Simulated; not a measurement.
Reactions of CH$_{7}$B$_{2}$ClSi, SMILES `BC([SiH3])BCl`.

Gas-phase electronic energies from the program, PBE0-D4/def2-TZVP geometries. CCSD(T)/CBS is the MP2 limit (def2-TZVPP, def2-QZVPP) plus CCSD(T) − MP2 in def2-TZVPP, frozen cores. This one scheme is used for every species. DFT in def2-TZVPP. Elements past krypton have def2 core potentials. For Se, Sn outer-core shells are correlated without core-valence functions, which leaves a few kJ/mol of doubt a bond. Scalar relativity is left out up to krypton. Each species was taken in one conformer, which may not be the lowest.

```
                                                                  reaction  HF/CBS(def2) (kcal/mol)  r2SCAN-D4 (kcal/mol)  CCSD(T)/CBS(def2) (kcal/mol)
                                         `BC([SiH3])BCl` → `CBB([SiH3])Cl`                     15.4                  16.4                          18.0
                                      `BC([SiH3])BCl` → `BCBCl` + `[SiH2]`                     54.0                  68.3                          63.4
                             `BC([SiH3])BCl` + CH₄ → `CC([SiH3])BCl` + BH₃                     19.5                  26.8                          24.1
      `BC([SiH3])BCl` + `[OH][SnH2][OH]` → `[OH][SnH2][O][SiH3]` + `BCBCl`                    -28.1                 -16.8                         -18.0
     `BC([SiH3])BCl` + `F[SiH2][SiH3]` → `[SiH3]BCl` + `BC([SiH3])[SiH2]F`                      4.6                   7.9                           6.3
   `BC([SiH3])BCl` + `F[SiH2]B[SiH3]` → `BB[SiH2]F` + `[SiH3]C([SiH3])BCl`                     -2.9                  -1.8                          -0.8
                       `BC([SiH3])BCl` + SiH₄ → `[SiH3]C([SiH3])BCl` + BH₃                      3.8                   8.7                           6.5
                        `BC([SiH3])BCl` + SiH₄ → `BC([SiH3])B[SiH3]` + HCl                     33.5                  28.3                          27.8
`BC([SiH3])BCl` + `[AlH]1[SiH2][S]1` → `BC(B)[SiH3]` + `Cl[SiH]1[AlH][S]1`                      0.1                   1.0                           0.5
          `BC([SiH3])BCl` + `N[SiH2][SeH]` → `N[SiH2][Se][SiH3]` + `BCBCl`                    -12.8                  -8.9                          -9.3
```

Largest T1 diagnostic: 0.015, for `[AlH]1[SiH2][S]1`.

Wall times of runs on species here (2 to 15 atoms): PBE0-D4/def2-TZVPP single point (23 runs), 0.2 to 8 s each on 2 to 4 threads; CCSD(T)/def2-QZVPP single point (6 runs), 0.95 to 12 s each on 2 threads, plus one NVIDIA H100 GPU for one of the runs; PBE0-D4/def2-TZVP relaxation (23 runs), 0.65 s to 2.7 min each on 2 to 4 threads; CCSD(T)/def2-TZVPP single point (23 runs), 0.25 s to 15 min each on 2 to 4 threads, plus one NVIDIA H100 GPU for one of the runs. They ran on various AMD EPYC, Arm Neoverse and Intel Xeon processors (where recorded). Some hosts and some GPUs were shared, so the times are rough. The program was a development build.
